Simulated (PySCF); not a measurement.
PySCF input (M06-2X/def2-TZVPD):

```python
from pyscf import gto, scf, dft

mol = gto.M(
    atom='''
    Ge    0.62336813    1.08019113    0.18983970
    C    -0.39291352   -0.74283439   -0.11213957
    C    -0.62987351   -1.38702285    1.25183909
    C     0.50266225   -1.65389991   -0.94848295
    C    -1.73107671   -0.56676017   -0.82226645
    H     0.36974257    1.59372065   -1.33197103
    H    -0.69937607    1.84565374    0.74514246
    H    -1.11289486   -2.37558052    1.15654445
    H     0.31013044   -1.52742380    1.79375669
    H    -1.27678294   -0.76231171    1.87464685
    H     1.47569394   -1.80208370   -0.47073257
    H     0.68560082   -1.22473879   -1.93792700
    H     0.04652684   -2.64879313   -1.09601234
    H    -1.59624886   -0.10678876   -1.80361231
    H    -2.39665469    0.08182335   -0.24856155
    H    -2.24630831   -1.53648944   -0.96984472
    ''',
    basis='def2-tzvpd',
    charge=-1,
    spin=0,
    verbose=4,
)

mf = dft.RKS(mol, xc='m062x').density_fit(auxbasis='def2-universal-jkfit')
mf.grids.level = 4
mf.conv_tol = 1e-9
mf.max_cycle = 100
mf.max_memory = 1500
mf.kernel()
if not mf.converged:
    mf = mf.newton()
    mf.kernel(mf.make_rdm1())
mf.analyze()
```

Output:

```
PySCF version 2.14.0

[INPUT] verbose = 4
[INPUT] num. atoms = 16
[INPUT] num. electrons = 68
[INPUT] charge = -1
[INPUT] spin (= nelec alpha-beta = 2S) = 0
[INPUT] symmetry False subgroup None
[INPUT] Mole.unit = angstrom
[INPUT] Symbol           X                Y                Z      unit          X                Y                Z       unit  Magmom
[INPUT]  1 Ge     0.623368130000   1.080191130000   0.189839700000 AA    1.177995040482   2.041265397884   0.358745040570 Bohr   0.0
[INPUT]  2 C     -0.392913520000  -0.742834390000  -0.112139570000 AA   -0.742498943439  -1.403753553008  -0.211913075026 Bohr   0.0
[INPUT]  3 C     -0.629873510000  -1.387022850000   1.251839090000 AA   -1.190288427018  -2.621093315014   2.365633032125 Bohr   0.0
[INPUT]  4 C      0.502662250000  -1.653899910000  -0.948482950000 AA    0.949893985658  -3.125417867343  -1.792373009320 Bohr   0.0
[INPUT]  5 C     -1.731076710000  -0.566760170000  -0.822266450000 AA   -3.271260882513  -1.071021499612  -1.553858391918 Bohr   0.0
[INPUT]  6 H      0.369742570000   1.593720650000  -1.331971030000 AA    0.698712193893   3.011695547564  -2.517060452555 Bohr   0.0
[INPUT]  7 H     -0.699376070000   1.845653740000   0.745142460000 AA   -1.321629230375   3.487780089379   1.408115173185 Bohr   0.0
[INPUT]  8 H     -1.112894860000  -2.375580520000   1.156544450000 AA   -2.103066490836  -4.489196569652   2.185552261386 Bohr   0.0
[INPUT]  9 H      0.310130440000  -1.527423800000   1.793756690000 AA    0.586061594491  -2.886412658142   3.389708878206 Bohr   0.0
[INPUT] 10 H     -1.276782940000  -0.762311710000   1.874646850000 AA   -2.412770077117  -1.440560353449   3.542569126779 Bohr   0.0
[INPUT] 11 H      1.475693940000  -1.802083700000  -0.470732570000 AA    2.788657390280  -3.405444646543  -0.889555635213 Bohr   0.0
[INPUT] 12 H      0.685600820000  -1.224738790000  -1.937927000000 AA    1.295597780577  -2.314420887231  -3.662151279400 Bohr   0.0
[INPUT] 13 H      0.046526840000  -2.648793130000  -1.096012340000 AA    0.087922985041  -5.005493576329  -2.071163151744 Bohr   0.0
[INPUT] 14 H     -1.596248860000  -0.106788760000  -1.803612310000 AA   -3.016473172049  -0.201801509582  -3.408333300794 Bohr   0.0
[INPUT] 15 H     -2.396654690000   0.081823350000  -0.248561550000 AA   -4.529020979254   0.154623722094  -0.469713254597 Bohr   0.0
[INPUT] 16 H     -2.246308310000  -1.536489440000  -0.969844720000 AA   -4.244907497235  -2.903544234886  -1.832740904155 Bohr   0.0

nuclear repulsion = 352.588911886412
number of shells = 125
number of NR pGTOs = 435
number of NR cGTOs = 301
basis = def2-tzvpd
ecp = {}

******** <class 'pyscf.df.df_jk.DFRKS'> ********
method = DFRKS
initial guess = minao
damping factor = 0
level_shift factor = 0
DIIS = <class 'pyscf.scf.diis.CDIIS'>
diis_start_cycle = 1
diis_space = 8
diis_damp = 0
SCF conv_tol = 1e-09
SCF conv_tol_grad = None
SCF max_cycles = 100
direct_scf = False
XC library pyscf.dft.libxc version 7.1.2
    S. Lehtola, C. Steigemann, M. J. T. Oliveira, and M. A. L. Marques,  SoftwareX 7, 1–5 (2018)
XC functionals = m062x
    Y. Zhao and D. G. Truhlar,  Theor. Chem. Acc. 120, 215 (2008)
    Y. Zhao and D. G. Truhlar,  Theor. Chem. Acc. 120, 215 (2008)
radial grids:
    Treutler-Ahlrichs [JCP 102, 346 (1995); DOI:10.1063/1.469408] (M4) radial grids

becke partition: Becke, JCP 88, 2547 (1988); DOI:10.1063/1.454033
pruning grids: <function nwchem_prune>
grids dens level: 4
symmetrized grids: False
atomic radii adjust function: <function treutler_atomic_radii_adjust>
[...]
cycle= 10 E= -2236.02907879425  delta_E= -8.46e-10  |g|= 1.01e-05  |ddm|= 0.0027
  HOMO = -0.0434169236262036  LUMO = 0.124703173343757  gap/eV = 4.57478
Extra cycle  E= -2236.02907879432  delta_E= -7e-11  |g|= 7.3e-06  |ddm|= 0.000924
converged SCF energy = -2236.02907879432
**** SCF Summaries ****
Total Energy =                       -2236.029078794322231
Nuclear Repulsion Energy =             352.588911886411722
One-electron Energy =                -3822.451421687284437
Two-electron Energy =                 1233.833431006550882
Two-electron Coulomb Energy =         1338.851768866749353
DFT Exchange-Correlation Energy =     -105.018337860198372
HOMO-LUMO gap [eV] =                     4.574780856369441
**** MO energy ****
MO #1   energy= -400.768571165464  occ= 2
MO #2   energy= -50.2785919548775  occ= 2
MO #3   energy= -44.8021932938097  occ= 2
MO #4   energy= -44.8020868083455  occ= 2
MO #5   energy= -44.8013375999595  occ= 2
MO #6   energy= -10.3718875595998  occ= 2
MO #7   energy= -10.3718856504024  occ= 2
MO #8   energy= -10.3676187764288  occ= 2
MO #9   energy= -10.360894524268   occ= 2
MO #10  energy= -6.2460985054965   occ= 2
MO #11  energy= -4.40975971862094  occ= 2
MO #12  energy= -4.40948878215876  occ= 2
MO #13  energy= -4.40607270210714  occ= 2
MO #14  energy= -1.14745087813182  occ= 2
MO #15  energy= -1.14732244369586  occ= 2
MO #16  energy= -1.14395672047256  occ= 2
MO #17  energy= -1.14374987319842  occ= 2
MO #18  energy= -1.14191433232334  occ= 2
MO #19  energy= -0.737718085667346 occ= 2
MO #20  energy= -0.620910487578703 occ= 2
MO #21  energy= -0.617782562691954 occ= 2
MO #22  energy= -0.461561057079859 occ= 2
MO #23  energy= -0.38839817422447  occ= 2
MO #24  energy= -0.347150499514242 occ= 2
MO #25  energy= -0.345883647345741 occ= 2
MO #26  energy= -0.312915241613368 occ= 2
MO #27  energy= -0.298837501137919 occ= 2
MO #28  energy= -0.294726463132942 occ= 2
MO #29  energy= -0.27327548783376  occ= 2
MO #30  energy= -0.226653059051508 occ= 2
MO #31  energy= -0.22586010702168  occ= 2
MO #32  energy= -0.147695389601484 occ= 2
MO #33  energy= -0.120018371920917 occ= 2
MO #34  energy= -0.0434169236262036 occ= 2
MO #35  energy= 0.124703173343757  occ= 0
MO #36  energy= 0.15664938190357   occ= 0
MO #37  energy= 0.160279771639327  occ= 0
MO #38  energy= 0.183735662390828  occ= 0
MO #39  energy= 0.193401704854061  occ= 0
MO #40  energy= 0.209397717299178  occ= 0
MO #41  energy= 0.209697778818423  occ= 0
MO #42  energy= 0.213515544887813  occ= 0
MO #43  energy= 0.230560103085806  occ= 0
MO #44  energy= 0.239243816790784  occ= 0
MO #45  energy= 0.246406462295565  occ= 0
MO #46  energy= 0.25030968603156   occ= 0
MO #47  energy= 0.259176489353494  occ= 0
MO #48  energy= 0.261095961880563  occ= 0
MO #49  energy= 0.264783119017307  occ= 0
MO #50  energy= 0.26787757048645   occ= 0
MO #51  energy= 0.29145262241515   occ= 0
MO #52  energy= 0.30529200649246   occ= 0
MO #53  energy= 0.307254171838107  occ= 0
MO #54  energy= 0.307984215792571  occ= 0
MO #55  energy= 0.308347752024786  occ= 0
MO #56  energy= 0.318353854501756  occ= 0
MO #57  energy= 0.338431742129408  occ= 0
MO #58  energy= 0.342240717145323  occ= 0
MO #59  energy= 0.347874257333591  occ= 0
MO #60  energy= 0.350047392836102  occ= 0
MO #61  energy= 0.36346718549198   occ= 0
MO #62  energy= 0.369610532873981  occ= 0
MO #63  energy= 0.38437946931775   occ= 0
MO #64  energy= 0.391382068723555  occ= 0
MO #65  energy= 0.393181491889103  occ= 0
MO #66  energy= 0.398162089488154  occ= 0
MO #67  energy= 0.402905620101519  occ= 0
MO #68  energy= 0.403248774689914  occ= 0
MO #69  energy= 0.414491454235554  occ= 0
MO #70  energy= 0.417790197434042  occ= 0
MO #71  energy= 0.423712070852525  occ= 0
MO #72  energy= 0.426528467609815  occ= 0
MO #73  energy= 0.430859178632046  occ= 0
MO #74  energy= 0.435363603643602  occ= 0
MO #75  energy= 0.444016470564303  occ= 0
MO #76  energy= 0.444569312024614  occ= 0
MO #77  energy= 0.462055906768022  occ= 0
MO #78  energy= 0.462990505362414  occ= 0
MO #79  energy= 0.469083613269467  occ= 0
MO #80  energy= 0.472823067639039  occ= 0
MO #81  energy= 0.474745798449247  occ= 0
MO #82  energy= 0.483727882532364  occ= 0
MO #83  energy= 0.487637952488983  occ= 0
MO #84  energy= 0.493336335600169  occ= 0
MO #85  energy= 0.495329685638174  occ= 0
MO #86  energy= 0.504684548765498  occ= 0
MO #87  energy= 0.51984827581021   occ= 0
MO #88  energy= 0.522631822869859  occ= 0
MO #89  energy= 0.530144328775261  occ= 0
MO #90  energy= 0.544786697576372  occ= 0
MO #91  energy= 0.549711695188537  occ= 0
MO #92  energy= 0.55372986387888   occ= 0
MO #93  energy= 0.558241051053897  occ= 0
MO #94  energy= 0.564121291252679  occ= 0
MO #95  energy= 0.574996291022393  occ= 0
MO #96  energy= 0.575858673630106  occ= 0
MO #97  energy= 0.586054647522318  occ= 0
MO #98  energy= 0.586569294854606  occ= 0
MO #99  energy= 0.603621157255623  occ= 0
MO #100 energy= 0.604657940917195  occ= 0
MO #101 energy= 0.604890434001105  occ= 0
MO #102 energy= 0.611201615007316  occ= 0
MO #103 energy= 0.616684713358736  occ= 0
MO #104 energy= 0.624820440458448  occ= 0
MO #105 energy= 0.628067901407668  occ= 0
MO #106 energy= 0.642114244613348  occ= 0
MO #107 energy= 0.655661751109899  occ= 0
[...]
```
